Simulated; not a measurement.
All-electron atom: W26+ in [Kr] 4d10 4f2. Method: scalar-relativistic Kohn-Sham, SCAN, spin-polarised, spherical densities, finite nucleus; open shells are filled with parallel spins first (spin-orbit coupling, left out, can overturn this in heavy ions); meta-GGA in the generalised Kohn-Sham scheme; Fermi nuclear charge, rms radius 5.3658 fm; computed with a radial shooting solver on a logarithmic mesh with Libxc functionals.

X-ray form factor f0, the Fourier transform of the density (f0(0) = 48):

sin(theta)/lambda (1/angstrom)  f0 (electrons)
0.05                                    47.900
0.1                                     47.603
0.15                                    47.114
0.2                                     46.443
0.25                                    45.603
0.3                                     44.610
0.4                                     42.238
0.5                                     39.490
0.6                                     36.539
0.8                                     30.650
1                                       25.527
1.25                                    20.778
1.5                                     17.679
2                                       14.028

The calculation behind this took 0.28 s (wall time) on one thread of Arm Neoverse N1. The host was shared with other jobs, which can slow a run.
